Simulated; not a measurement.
The numbers below are computed, except where a source is named.
Og, configuration [Rn] 5f14 6d10 7s2 7p6 (a chosen configuration; the ground configuration is not known). Code: a radial shooting solver on a logarithmic mesh with Libxc functionals. Model: Dirac Kohn-Sham, BLYP, spin-unpolarised, spherical densities, finite nucleus; Fermi nuclear charge, rms radius 6.14 fm (estimated from 0.836 A^(1/3) + 0.57 fm).

Normalised radial functions P(r) = r R(r) (large component), r in bohr:

r            5f7/2
0.0005003   0.0000
0.0005872   0.0000
0.000689    0.0000
0.0008086   0.0000
0.0009489   0.0000
0.001114    0.0000
0.001307    0.0000
0.001533    0.0000
0.0018      0.0000
0.002112    0.0000
0.002458    0.0000
0.002885    0.0000
0.003386    0.0000
0.003973    0.0000
0.004662    0.0000
0.005471    0.0001
0.006421    0.0001
0.007535    0.0003
0.008842    0.0005
0.01038     0.0008
0.01218     0.0015
0.01429     0.0026
0.01677     0.0045
0.01968     0.0078
0.02309     0.0132
0.0271      0.0222
0.0318      0.0367
0.03732     0.0593
0.0438      0.0938
0.05139     0.1444
0.06031     0.2155
0.07021     0.3048
0.0824      0.4217
0.09669     0.5555
0.1135      0.6905
0.1332      0.7994
0.1563      0.8454
0.1834      0.7884
0.2152      0.5972
0.2525      0.2660
0.2963     -0.1742
0.3478     -0.6532
0.4081     -1.0763
0.4789     -1.3537
0.562      -1.4347
0.6595     -1.3265
0.774      -1.0854
0.9083     -0.7897
1.066      -0.5102
1.251      -0.2912
1.468      -0.1456
1.723      -0.0630
2.005      -0.0245
2.353      -0.0076
2.762      -0.0019
3.241      -0.0004
3.803      -0.0001
4.463      0.0000
5.237      0.0000
6.146      0.0000
7.212      0.0000
8.464      0.0000
9.932      0.0000

5f7/2: eigenvalue -146.98 eV, 1 radial node at r = 0.279 bohr, <r> = 0.620 bohr, 90 % of the charge inside 0.922 bohr.

The calculation behind this took 0.18 s (wall time) on one thread (processor not recorded).
